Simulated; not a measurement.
Reaction (cleavage of the Si–Si bond): `COB[SiH2][SiH3]` + `[OH][Cd][Cl]` → `[SiH3][O][Cd][Cl]` + `COB[SiH3]`

Calculated with an electronic-structure code (gas phase, PBE0-D4/def2-TZVP geometries, no zero-point term in ΔE). CCSD(T)/CBS adds triple-zeta CCSD(T) − MP2 to the extrapolated MP2 energy (def2 sets, frozen cores). DFT in def2-TZVPP. B3LYP here is the variant with VWN-RPA as its local correlation; programs differ in this. Elements past krypton have def2 core potentials. For Cd outer-core shells are correlated without core-valence functions, which leaves a few kJ/mol of doubt a bond. Each species was taken in one conformer, which may not be the lowest.

`COB[SiH2][SiH3]`:

```xyz
14

C    -2.086    0.654   -1.872
O    -1.126   -0.140   -1.197
B     0.088    0.322   -0.865
Si    1.335   -0.888    0.167
Si    1.196   -0.332    2.440
H    -2.979    0.727   -1.249
H    -2.349    0.162   -2.810
H    -1.694    1.654   -2.075
H     0.383    1.457   -1.150
H     1.006   -2.335    0.018
H     2.752   -0.683   -0.253
H     1.571    1.094    2.647
H     2.100   -1.176    3.267
H    -0.197   -0.517    2.932
```

`[OH][Cd][Cl]`:

Cartesian coordinates in Å:
```
O -0.091 1.150 -0.900
Cd 0.255 -0.303 0.369
Cl 0.782 -1.919 1.862
H -0.946 1.072 -1.330
```

`[SiH3][O][Cd][Cl]`:

```xyz
7

Si    0.486    0.969    0.644
O     0.578   -0.546    0.059
Cd   -0.589   -1.699   -1.000
Cl   -1.859   -3.111   -2.218
H    -0.682    1.140    1.559
H     1.729    1.270    1.402
H     0.337    1.977   -0.447
```

`COB[SiH3]`:

Z-matrix (Å, degrees):
```
C
O 1 1.416
H 1 1.091 2 108.7
H 1 1.091 2 108.7 3 -118.3
H 1 1.093 2 111.1 3 120.9
B 2 1.341 1 122.5 3 -121.0
Si 6 2.025 2 119.1 1 -179.9
H 6 1.208 2 118.8 1 0.0
H 7 1.492 6 110.0 2 -122.4
H 7 1.492 6 109.9 2 120.3
H 7 1.489 6 113.5 2 -1.0
```

```tsv
level	ΔE (kcal/mol)	difference from CCSD(T)/CBS
PBE-D4	-16.2	6.9
PBE0-D4	-18.9	4.2
B3LYP-D4	-22.9	0.2
ωB97X-V	-23.3	-0.2
ωB97M-V	-24.2	-1.1
PBE	-16.5	6.6
PBE0	-19.3	3.8
B3LYP	-23.4	-0.3
HF/def2-TZVPP	-31.9	-8.8
MP2/def2-TZVPP	-25.5	-2.4
SCS-MP2/def2-TZVPP	-27.1	-4.0
CCSD/def2-TZVPP	-25.2	-2.1
HF/def2-QZVPP	-32.1	-9.0
SCS-MP2/def2-QZVPP	-26.6	-3.5
HF/CBS(def2)	-32.1	-9.0
MP2/CBS(def2)	-24.5	-1.4
CCSD(T)/CBS	-23.1	0
```

Largest T1 diagnostic among the species: 0.015.

From PBE to PBE0 (25 % exact exchange), in def2-TZVPP and without D4, ΔE moves by −2.8 kcal/mol. In def2-TZVPP, CCSD(T) changes the Hartree–Fock value by +7.7 kcal/mol (the triples alone add +1.1 kcal/mol) and MP2 changes it by +6.4 kcal/mol.

CCSD(T)/CBS has its own doubt, a few kJ/mol and more with outer-core shells, so smaller differences from it don't rank the levels.

Wall times of runs on species here (4 to 14 atoms): PBE-D4/def2-TZVPP single point (4 runs), 1.6 to 3 s each; B3LYP-D4/def2-TZVPP single point (4 runs), 2.6 to 6.5 s each; B97M-V/def2-TZVPP single point (3 runs), 7 to 8 s each; wB97M-V/def2-TZVPP single point (4 runs), 7 to 16 s each; PBE0-D4/def2-TZVP relaxation (4 runs), 14 to 68 s each; CCSD(T)/def2-TZVPP single point (4 runs), 17 s to 16 min each. They ran on 2 to 4 threads of various Arm Neoverse and Intel Xeon processors (where recorded). Some hosts were shared, so the times are rough. The program was a development build.
